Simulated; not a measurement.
In(AsMe3)Et3 (C9H24AsIn), relaxed as a singlet with RKS r2SCAN-D4/def2-SVP, starting from the GFN2-xTB geometry. Force threshold 0.03 eV/Å.

In the def2 sets In takes a core potential; there is no spin–orbit coupling.

Start:

```xyz
35

In    1.344   -0.460   -1.046
As   -0.985    0.340    0.764
C    -1.493    2.232    0.914
C    -2.780   -0.387    0.427
C    -0.902   -0.059    2.687
H    -2.297    2.360    1.639
H    -1.828    2.604   -0.055
H    -0.634    2.824    1.228
H    -3.085   -0.163   -0.595
H    -2.769   -1.470    0.550
H    -3.506    0.042    1.118
H    -0.753   -1.128    2.838
H    -0.064    0.470    3.140
H    -1.824    0.246    3.184
C     2.267    1.586   -0.701
C     2.646    1.711    0.768
H     1.502    2.327   -0.955
H     3.136    1.779   -1.333
H     2.995    2.717    1.014
H     1.781    1.485    1.402
H     3.439    1.005    1.022
C    -0.145   -0.772   -2.734
C    -0.771    0.568   -3.092
H    -0.912   -1.457   -2.358
H     0.299   -1.230   -3.621
H    -1.568    0.460   -3.831
H    -1.197    1.036   -2.197
H    -0.021    1.248   -3.499
C     1.806   -2.167    0.380
C     0.643   -3.150    0.361
H     1.911   -1.729    1.378
H     2.740   -2.683    0.147
H     0.764   -3.937    1.109
H    -0.297   -2.625    0.566
H     0.555   -3.622   -0.619
```

(1) Estimate the energy that the relaxation releases and the steps that it takes.

(2) Does the start keep its bonding and symmetry?

(3) Predict the relaxed structure.

## Answers

(1) 5.6 kcal/mol, in 8 steps; 2 min on 4 threads of AMD EPYC 7R43 on a shared host. The force fell under the threshold at step 6, but the optimiser went on. No frequencies were taken in this run, so the end may be a saddle point.

(2) By distances, no bond broke or formed. The bond that changes most is In1–As2, from 3.06 to 2.87 Å (atoms count from 1). Point group C3 at the start, C3 at the end, both within 0.05 Å.

(3) 
```xyz
35

In    1.1474   -0.3962   -0.8943
As   -1.0386    0.3593    0.8091
C    -1.5135    2.2536    0.8864
C    -2.7898   -0.4246    0.4368
C    -0.8781   -0.0372    2.7163
H    -2.3501    2.4226    1.5815
H    -1.7968    2.5962   -0.1197
H    -0.6382    2.8327    1.2156
H    -3.0877   -0.1729   -0.5917
H    -2.7201   -1.5193    0.5189
H    -3.5476   -0.0505    1.1421
H    -0.7292   -1.1188    2.8496
H     0.0007    0.4858    3.1212
H    -1.7793    0.2810    3.2624
C     2.2557    1.4974   -0.6395
C     2.6623    1.7773    0.8065
H     1.6354    2.3214   -1.0377
H     3.1508    1.4582   -1.2874
H     3.2093    2.7320    0.9265
H     1.7867    1.8318    1.4806
H     3.3141    0.9837    1.2119
C    -0.1016   -0.6819   -2.6935
C    -0.8302    0.5847   -3.1401
H    -0.8213   -1.4966   -2.4922
H     0.5504   -1.0539   -3.5052
H    -1.4609    0.4296   -4.0363
H    -1.4989    0.9786   -2.3517
H    -0.1269    1.4002   -3.3830
C     1.7284   -2.1578    0.3050
C     0.6287   -3.2129    0.4159
H     2.0393   -1.8102    1.3075
H     2.6342   -2.5969   -0.1524
H     0.9260   -4.0871    1.0262
H    -0.2909   -2.8071    0.8782
H     0.3302   -3.6019   -0.5734
```
Bond lengths: 3 × C–C 1.53 Å; 3 × C–In 2.21 Å; 3 × As–C 1.95 Å; 1 × As–In 2.87 Å; 24 × C–H 1.10 to 1.11 Å.
